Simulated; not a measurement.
The numbers below are computed, except where a source is named.
Species: Pa+. Configuration: [Rn] 5f1 7s2 7p1 (not the ground configuration). Code: a radial shooting solver on a logarithmic mesh with Libxc functionals. Model: Dirac Kohn-Sham, BLYP, spin-unpolarised, spherical densities, point nucleus; open shells fill j = l - 1/2 first.

Normalised radial functions P(r) = r R(r) (large component), r in bohr:

r,6p1/2
0.0006463,0.0070
0.001053,0.0108
0.001715,0.0170
0.002794,0.0278
0.004552,0.0462
0.007356,0.0763
0.01198,0.1210
0.01952,0.1666
0.0318,0.1592
0.0518,0.0134
0.08372,-0.2114
0.1364,-0.1264
0.2222,0.3069
0.3619,0.0232
0.5896,-0.5036
0.9529,0.3097
1.552,0.9284
2.529,0.4139
4.119,0.0462
6.711,0.0008
10.85,0.0000

6p1/2: eigenvalue -40.275 eV, 4 radial nodes at r = 0.0533, 0.158, 0.367, 0.837 bohr, <r> = 1.65 bohr, 90 % of the charge inside 2.37 bohr.

Time and hardware: the run behind this took 0.3 s (wall time) on one thread (processor not recorded).
